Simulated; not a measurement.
# Abstraction of H: C2H3FGe + C2H2FSi → C2H2FGe + C2H3FSi

Species: C2H3FGe `C#[C][GeH2][F]`, singlet; C2H2FSi `C#C[SiH]F`, doublet; C2H2FGe `C#[C][GeH][F]`, doublet; C2H3FSi `C#C[SiH2]F`, singlet. A radical takes H: the energy is the difference in strength between the Ge–H bond broken and the Si–H bond made.

Shapes, held fixed at every level: PBE0-D4/def2-TZVP. Programs: an electronic-structure code. The zero-point and thermal change to 298 K, harmonic and unscaled (PBE0-D4/def2-TZVP), is +1.0 kJ/mol.

(1) Estimate ΔH(298 K) of this reaction.

Results:

(1) The highest level, CCSD(T)/def2-TZVPP, gives ΔH(298 K) = -31.6 kJ/mol; the levels span -36.4 to -30.2. The column of differences is taken from that level and isn't an error. No measured value is set beside it here. Spin contamination: C2H2FSi (⟨S²⟩ up to 0.82). Open shells run unrestricted. Relativity is left out for Ge. Outer-core shells of Ge are correlated in most correlated rows, in sets that cover them unevenly. Core time is wall time times threads, on shared x86 and Arm servers, and rough.

```tsv
level	kind	ΔH(298 K) (kJ/mol)	less CCSD(T)/def2-TZVPP	core time (sum over the molecules)
B3LYP-D4/def2-TZVPP	global hybrid	-36.4	-4.8	34 s
PBE0-D4/def2-TZVPP	global hybrid	-30.2	+1.4	28 s
r2SCAN0-D4/def2-TZVPP	global hybrid	-30.3	+1.3	49 s
wB97X-V/def2-TZVPP	range-separated hybrid	-34.2	-2.6	77 s
CCSD(T)/def2-SVP	coupled cluster or CI	-30.5	+1.1	43 s
CCSD/def2-TZVPP	coupled cluster or CI	-31.7	-0.1	–
CCSD(T)/def2-TZVPP	coupled cluster or CI	-31.6	0.0	13 min
```

Timing: 28 timed runs behind this (inputs of 6 to 7 atoms) took 1.1 s to 4.4 min of wall time each (median 6.3 s), on 2 to 4 threads (processor not recorded). For example: PBE0-D4/def2-TZVPP single point (4 runs), 1.1 to 6.5 s each; CCSD(T)/def2-SVP single point (4 runs), 2.6 to 8.5 s each; wB97X-V/def2-TZVPP single point (4 runs), 2.4 to 18 s each; PBE0-D4/def2-TZVP vibrational analysis (4 runs), 24 s to 4.4 min each. Each time covers all that its run computed. The program was a development build.
